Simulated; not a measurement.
Ideal-gas functions of `[OH][Al]([OH])[Cl]` at 800 K and 1 bar, from a frequency run at PBE0-D4/def2-TZVP.

Molar mass 96.45 g/mol, point group C2v (symmetry number 2), electronic degeneracy 1, moments of inertia 77.148, 157.692, 234.841 u Å². Harmonic wavenumbers (cm⁻¹, unscaled): 179, 220, 261, 309, 363, 484, 621, 675, 819, 974, 3969, 3969.

Use S(trans) = R[1.5 ln M + 2.5 ln T − 1.1517]; rotational temperatures θ = 24.2544 K / I; S(rot) = R[ln(√π/σ · √(T³/θAθBθC)) + 1.5]; for each mode x = 1.438777 ν̃/T, S = R[x/(eˣ − 1) − ln(1 − e⁻ˣ)] and H = RT x/(eˣ − 1); 1 cm⁻¹ = 0.0119627 kJ/mol; R = 8.31446 J/(mol·K).

Q: By hand: the entropy, in J/(mol·K).

A: Translation 186.4. Rotation: θ = 0.3144, 0.1538, 0.1033 K, giving 116.9. Vibration, mode by mode: 17.77, 16.08, 14.68, 13.31, 12.01, 9.73, 7.81, 7.19, 5.81, 4.64, 0.05, 0.05, in all 109.1. Electronic 0.0. Sum 412.4 J/(mol·K).

Q: By hand: H − E and G − E in kJ/mol, counted from the electronic energy.

A: Zero-point energy ½ × 12843 × 0.0119627 = 76.8; thermal vibration 42.6; translation, rotation and pV give 4 RT = 26.6. H − E = 146.0 kJ/mol, and G − E = 146.0 − 800 × 412.4/1000 = -183.9 kJ/mol.

Vibration gives 26 % of the entropy. The sum counts one conformer and one mirror image; others add a mixing term.

Wall-clock times of runs on this molecule (6 atoms): PBE0-D4/def2-TZVP relaxation, 16 s; PBE0-D4/def2-TZVP vibrational analysis, 94 s. They ran on 2 threads (processor not recorded). The program was a development build.
